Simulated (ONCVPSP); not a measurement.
**Plane-wave convergence, ONCV potential for molybdenum (Mo)**

ONCVPSP 4.0.1 input, shortened (lines: element, Z, core and valence counts, functional; n l f; lmax; l rc ep ncon nbas qcut; lloc lpopt rc5 dvloc0; l nproj debl; icmod fcfact rcfact), LDA (Perdew-Zunger), fully relativistic:

```
  Mo 42.00    7    3        3      upf
    1    0    2.00
    2    0    2.00
    2    1    6.00
    3    0    2.00
    3    1    6.00
    3    2   10.00
    4    0    2.00
    4    1    6.00
    4    2    5.00
    5    0    1.00
    2
    0    2.65    0.00    4    7    2.10
    1    1.45    0.00    4    8   10.30
    2    1.95    0.00    4    9    7.90
    4    5    0.90    0.00
    0    1    2.10
    1    1    1.10
    2    3    0.90
    3    2.50    1.05
```

Open shells are filled in proportion to 2j + 1.

Task: For each optimised wave give the share of its norm inside rc, the residual kinetic energy above qcut (Ha) and the cutoffs (Ha) for errors of 10, 1, 0.1 and 0.01 mHa per electron.

Result:

```
               wave  norm inside rc  residual KE  10 mHa  1 mHa  0.1 mHa  0.01 mHa
                 5s           0.262      2.7e-03     1.5    3.0     11.6      15.3
           4p j=3/2           0.714      6.7e-08    23.0   32.1     38.9      44.3
           4p j=1/2           0.739      7.9e-08    22.9   32.2     39.1      44.5
           4d j=5/2           0.574      1.0e-07    14.1   18.9     22.9      26.0
d projector 2 j=5/2           0.189      2.0e-07    14.2   19.2     23.5      26.7
d projector 3 j=5/2           0.110      5.2e-07    14.8   19.9     24.3      27.8
           4d j=3/2           0.586      1.2e-07    14.3   19.1     23.1      26.1
d projector 2 j=3/2           0.187      2.2e-07    14.4   19.4     23.6      26.9
d projector 3 j=3/2           0.111      5.8e-07    15.0   20.1     24.5      27.9
```

The occupied waves need 32 Ha and 39 Ha for 1 and 0.1 mHa. Note: ghosts flagged at negative energy: s at -334.4 eV, s at -16.7 eV; no localised positive-energy state flagged. A true bound ghost makes a file unfit for plane-wave use. 1 of 4 tests not solved or not reliable.

Time and hardware: the ONCVPSP run behind this took 8.5 s on one thread (processor not recorded).
